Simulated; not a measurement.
Coupled-cluster diagnostics for InMe2Cl (C2H6ClIn).

Geometry of the singlet (PBE0-D4/def2-SVP):

| atom | x (Å) | y (Å) | z (Å) |
| --- | --- | --- | --- |
| In1 | 0.097 | -0.150 | 0.435 |
| C2 | 1.755 | 0.921 | -0.414 |
| H3 | 1.470 | 1.968 | -0.593 |
| H4 | 2.049 | 0.471 | -1.373 |
| H5 | 2.603 | 0.889 | 0.283 |
| C6 | -1.885 | -0.721 | -0.165 |
| H7 | -1.831 | -1.420 | -1.013 |
| H8 | -2.458 | 0.163 | -0.478 |
| H9 | -2.392 | -1.210 | 0.678 |
| Cl10 | 0.592 | -0.911 | 2.641 |

In the def2 sets In takes a core potential; there is no spin–orbit coupling. Correlated methods freeze 11 core orbitals; core or outer-core shells of In are correlated, in sets that lack core-valence functions.

Problem. Estimate the CCSD(T) correlation energy, the shares of MP2 and (T), T1 and the reference's ⟨S²⟩ for: charge 0, singlet, own geometry in def2-TZVP; and the rough time on 2 threads of Arm Neoverse V1 on a shared host.

Solution. 
```csv
state,basis,correlation (eV),MP2 share (%),(T) share (%),T1,⟨S²⟩ (pure),wall time
"charge 0, singlet, own geometry",def2-TZVP,-24.214,92.0,3.6,0.012,0.00 (0.00),1.8 min
```
Customary marks for T1 are 0.02 (closed shells), 0.045 (open shells) and about 0.05 (3d metals). T1 stays under 0.02 throughout.
